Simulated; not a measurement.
The same ligand exchange along the group B, Al, Ga, In.

Calculated with an electronic-structure code (gas phase, PBE0-D4/def2-TZVP geometries, no zero-point term in ΔE). CCSD(T)/CBS adds triple-zeta CCSD(T) − MP2 to the extrapolated MP2 energy (def2 sets, frozen cores). This one scheme is used for every species. DFT in def2-TZVPP. def2 core potentials past Kr. For Ga, In, Se outer-core shells are correlated without core-valence functions, which leaves a few kJ/mol of doubt a bond. Scalar relativity is left out up to krypton. Each species was taken in one conformer, which may not be the lowest.

| reaction | CCSD(T)/CBS(def2) (kcal/mol) |
| --- | --- |
| `FB(F)S` + `C[SeH]` → `C[Se]B(F)F` + H₂S | 0.1 |
| `[F][Al]([F])[SH]` + `C[SeH]` → `C[Se][Al]([F])[F]` + H₂S | -0.9 |
| `[F][Ga]([F])[SH]` + `C[SeH]` → `C[Se][Ga]([F])[F]` + H₂S | -4.2 |
| `[F][In]([F])[SH]` + `C[SeH]` → `C[Se][In]([F])[F]` + H₂S | ? |

Task: Fill in the missing values. (An estimate is asked.)

Result: Computed: `[F][In]([F])[SH]` + `C[SeH]` → `C[Se][In]([F])[F]` + H₂S: -6.0 kcal/mol.

Largest T1 diagnostic: 0.016, for `[F][In]([F])[SH]`.

Wall times of runs on species here (3 to 8 atoms): PBE0-D4/def2-TZVPP single point (10 runs), 0.25 to 4.6 s each; PBE0-D4/def2-TZVP vibrational analysis (10 runs), 2.9 s to 3 min each. They ran on 2 to 4 threads of various AMD EPYC and Arm Neoverse processors (where recorded). Some hosts were shared, so the times are rough. The program was a development build.
